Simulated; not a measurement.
The numbers below are computed, except where a source is named.
Pu16+, configuration [Xe] 4f14 5d10. Code: a radial shooting solver on a logarithmic mesh with Libxc functionals. Model: Dirac Kohn-Sham, exchange-only PBE, spin-unpolarised, spherical densities, finite nucleus; Fermi nuclear charge, rms radius 5.8948 fm.

Radial electron density D(r) = 4 pi r^2 rho(r):

| r (bohr) | D(r) (e/bohr) |
|---|---|
| 0.00165 | 47.47 |
| 0.002183 | 64.64 |
| 0.002888 | 85.16 |
| 0.003852 | 108.1 |
| 0.005097 | 129.0 |
| 0.006744 | 143.6 |
| 0.008923 | 147.4 |
| 0.0119 | 140.0 |
| 0.01575 | 130.2 |
| 0.02083 | 132.8 |
| 0.02757 | 155.3 |
| 0.03677 | 180.3 |
| 0.04865 | 176.0 |
| 0.06437 | 151.8 |
| 0.08517 | 156.3 |
| 0.1136 | 178.3 |
| 0.1503 | 146.8 |
| 0.1989 | 110.6 |
| 0.2631 | 127.6 |
| 0.3482 | 108.7 |
| 0.4643 | 55.64 |
| 0.6144 | 40.87 |
| 0.8129 | 29.73 |
| 1.076 | 10.30 |
| 1.435 | 1.300 |
| 1.898 | 0.05254 |
| 2.511 | 0.0004395 |

D(r) has 4 maxima, at r = 0.00850, 0.0408, 0.114, 0.283 bohr, and minima at 0.0175, 0.0720, 0.202 bohr, inside which lie 2.08, 10.89, 30.18 electrons.

Run time: the run behind this took 0.21 s of wall time on one thread (processor not recorded).
